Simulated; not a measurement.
A set of 12 reactions (silylene extrusion), with CCSD(T)/CBS values in kJ/mol:

```tsv
reaction	ΔE
`C[Si](O)(O)[SiH3]` → `O[SiH3]` + `C[Si]O`	205.5
`F[SiH2]C1(F)CO1` → `FC1(F)CO1` + `[SiH2]`	401.9
`N[SiH](Cl)[AlH][OH]` → `[NH2][AlH][OH]` + `[SiH]Cl`	162.0
`C=CC([SiH3])S` → `C=CCS` + `[SiH2]`	234.9
`N[SiH2][SiH](N)O` → `N[SiH2]N` + `O[SiH]`	175.4
`N[SiH](Cl)[AlH][OH]` → `[OH][AlH][Cl]` + `N[SiH]`	94.7
`N[SiH2][SiH](N)O` → `N[SiH](N)O` + `[SiH2]`	193.6
`N[SiH](Cl)[AlH][OH]` → `N[Si]Cl` + `[OH][AlH2]`	125.2
`O[SiH2]CBF` → `CBF` + `O[SiH]`	199.5
`C[Si](O)(O)[SiH3]` → `C[SiH3]` + `O[Si]O`	130.8
`BO[SiH](O)S` → `BO` + `O[Si]S`	244.0
`F[SiH2]C1(F)CO1` → `FC1CO1` + `F[SiH]`	190.0
```

Isolated molecules relaxed with PBE0-D4/def2-TZVP; ΔE leaves out vibrations. CBS: MP2 limit from def2 TZ/QZ plus the TZ coupled-cluster correction, frozen cores. This one scheme is used for every species. Functionals use def2-TZVPP. B3LYP here is the variant with VWN-RPA as its local correlation; programs differ in this. One conformer a species, not always the lowest.

Problem. Give the mean, mean absolute and largest difference (level minus CCSD(T)/CBS, kJ/mol) for: PBE-D4, PBE0-D4, B3LYP-D4, ωB97X-V, ωB97M-V, B2PLYP, PBE, PBE0, B3LYP, SCS-MP2/def2-TZVPP, CCSD(T)/def2-TZVPP, HF/def2-QZVPP, SCS-MP2/def2-QZVPP, CCSD/CBS(def2). (Best estimate.)

Solution. The calculation gave: 
| level | mean | mean absolute | largest |
| --- | --- | --- | --- |
| PBE-D4 | 1.2 | 9.9 | -27.2 |
| PBE0-D4 | 11.6 | 13.6 | 21.3 |
| B3LYP-D4 | -6.1 | 6.3 | -12.3 |
| ωB97X-V | 8.8 | 9.3 | 14.4 |
| ωB97M-V | -9.8 | 9.8 | -15.0 |
| B2PLYP | -10.1 | 10.1 | -13.7 |
| PBE | -8.5 | 10.5 | -36.6 |
| PBE0 | 2.9 | 7.7 | -15.1 |
| B3LYP | -21.7 | 21.7 | -27.2 |
| SCS-MP2/def2-TZVPP | -3.0 | 3.9 | -7.5 |
| CCSD(T)/def2-TZVPP | -6.9 | 6.9 | -15.8 |
| HF/def2-QZVPP | -17.5 | 19.6 | -29.8 |
| SCS-MP2/def2-QZVPP | 1.3 | 4.1 | 10.4 |
| CCSD/CBS(def2) | -2.8 | 3.2 | -6.6 |

The largest T1 diagnostic in the set is 0.016, for `O[SiH]` (customary mark 0.02).

CCSD(T)/CBS is a level of theory with its own doubt, and the functionals carry their triple-zeta basis error, so these figures describe this set and don't rank the functionals.

Wall times of runs on species here (3 to 13 atoms): PBE-D4/def2-TZVPP single point (28 runs), 0.3 to 5.5 s each on 2 to 4 threads; B97M-V/def2-TZVPP single point (27 runs), 0.65 to 12 s each on 2 to 4 threads; CCSD(T)/def2-QZVPP single point (16 runs), 2.1 s to 9 min each on 2 to 4 threads, plus one NVIDIA H100 GPU for 5 of the runs; PBE0-D4/def2-TZVP vibrational analysis (26 runs), 0.9 s to 2.7 min each on 2 to 4 threads. They ran on various AMD EPYC, Arm Neoverse and Intel Xeon processors (where recorded). Some hosts and some GPUs were shared, so the times are rough. The program was a development build.
